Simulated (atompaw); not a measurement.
How hard is this W (Z = 74) PAW (atompaw) potential?

* Element: W (Z = 74)
* Generator: atompaw 4.2.0.5
* Type: PAW
* Functional: PBEsol
* Relativity: scalar-relativistic
* Frozen core: [Xe] 4f14
* Valence charge: 6
* Reference configuration: 5d4.5 6s1.5 6p0
* Partial waves: 6s (bound): rc 2.32 bohr; 6s channel at 0.05 Ry: rc 3.00 bohr; 6p (bound, empty): rc 3.00 bohr; 6p channel at 1.75 Ry: rc 3.00 bohr; 5d (bound): rc 2.60 bohr; 5d channel at 2.45 Ry: rc 3.00 bohr
* Local potential: bessel scheme, radius 2.95 bohr
* Core correction: smooth core density matched at 1.75 bohr
* Augmentation charge: besselshape compensation charge, radius 2.40 bohr; PAW radius 3.00 bohr; waves and projectors: custom rrkj gramschmidtortho

The pseudo-atom Hamiltonian at the reference potential is diagonalised in spherical Bessel functions j_l(qr) that vanish at 20 bohr, with q² up to the cutoff. All-electron valence levels (Ry): 6s -0.4003, 6p -0.0889, 5d -0.2861.

Question: How do the lowest levels (Ry) of each channel move with the cutoff, and are there ghosts?

Answer:

```csv
cutoff (Ry),s #1,p #1,d #1,d #2,f #1,Σ f·Δε (mRy)
8,-0.4000,-0.0888,-0.1787,0.0618,0.1090,484.0
10,-0.4001,-0.0888,-0.2599,0.0610,0.1090,118.5
15,-0.4002,-0.0888,-0.2854,0.0608,0.1090,3.2
18,-0.4003,-0.0888,-0.2858,0.0608,0.1090,1.5
25,-0.4003,-0.0888,-0.2861,0.0608,0.1090,0.4
30,-0.4003,-0.0888,-0.2861,0.0608,0.1090,0.2
400,-0.4003,-0.0888,-0.2861,0.0608,0.1090,0.0
```

Result: no extra level below or beside the all-electron valence levels (s, p, d, f tested); 10 mRy is reached at 15 Ry and 1 mRy at 21 Ry.

Timing: the atompaw run behind this needed 42 s of wall time on one thread (processor not recorded).
